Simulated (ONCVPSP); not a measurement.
# What one change does to a pseudopotential (Np (Z = 93), ONCV)

Np, optimised norm-conserving Vanderbilt (ONCV), made with ONCVPSP 4.0.1 (PBE, scalar-relativistic). Core [Xe] 4f14 5d10, reference 5f4 6s2 6p6 6d1 7s2. Waves: 6s+7s: rc 2.40 bohr, ncon 4, nbas 7, qcut 4.9 1/bohr, 2 projectors; 6p: rc 2.70 bohr, ncon 4, nbas 7, qcut 6.4 1/bohr, 1 projector; 6d: rc 2.80 bohr, ncon 4, nbas 8, qcut 3.4 1/bohr, 2 projectors, debl 3 Ha; 5f: rc 1.70 bohr, ncon 4, nbas 9, qcut 10.4 1/bohr, local. Local part: the f channel. Core correction: Teter function, fcfact 5.25, rcfact 1.1.

Change: s: rc 1.94.

Cutoffs: the cutoffs (Ha) at which the residual kinetic energy of the hardest occupied pseudo-wave falls to 1 and 0.1 mHa per electron; they do not see the model core or the augmentation charge, which bear on the density cutoff. Errors are all-electron minus pseudo energies relative to the spin-unpolarised reference configuration.

Task: How do hardness, ghosts and transferability respond?

Result: The potential gets neither clearly harder nor softer (41 Ha and 46 Ha → 41 Ha and 46 Ha); both files keep a bound ghost (p, s); of the 3 tests that both files solve, the error grows in 0 and shrinks in 1 by more than 15 % and 0.3 meV (median size 12.6 → 10.0 meV).

| quantity | base | changed |
| --- | --- | --- |
| cutoff, loose | 41 Ha | 41 Ha |
| cutoff, tight | 46 Ha | 46 Ha |
| loose cutoff by channel | s 8.7 Ha, p 11 Ha, d 4.8 Ha, f 41 Ha | s 12 Ha, p 11 Ha, d 4.8 Ha, f 41 Ha |
| bound ghosts | s, p | s, p |
| GHOST(+) flags under 300 eV | d at 100.6 eV | d at 100.6 eV |
| tests with a reliable result | 3 of 4 | 3 of 4 |
| error for 5f4 6s2 6p6 6d1 7s1, meV [ΔE 6.82 eV] | -4.4 | -4.0 |
| error for 5f4 6s2 6p6 6d1 7s0, meV [ΔE 19.07 eV] | -13 | -10 |
| error for 5f3 6s2 6p6 6d2 7s1, meV [ΔE 10.53 eV] | -58 | -56 |
| p: phases at 2.74 bohr within 0.05 rad from the reference energy up to (Ha; the scan ends near 5) | 0.5 | 0.5 |
| d: phases at 2.84 bohr within 0.05 rad from the reference energy up to (Ha; the scan ends near 5) | 3.7 | 3.7 |
| f: phases at 1.73 bohr within 0.05 rad from the reference energy up to (Ha; the scan ends near 5) | 1.7 | 1.7 |
| rms error of d²Exc/dni dnj with the model core, mHa | 2.43 | 2.48 |

 A true bound ghost makes a file unfit for plane-wave use even where its test errors are small: the radial tests pick states by their node count and pass the ghost by.

The phases are scanned on a grid, which can step over a narrow ghost, so a range of agreement may be shorter than given.

Two timed runs behind this took 4 s of wall time each, on one thread (processor not recorded).
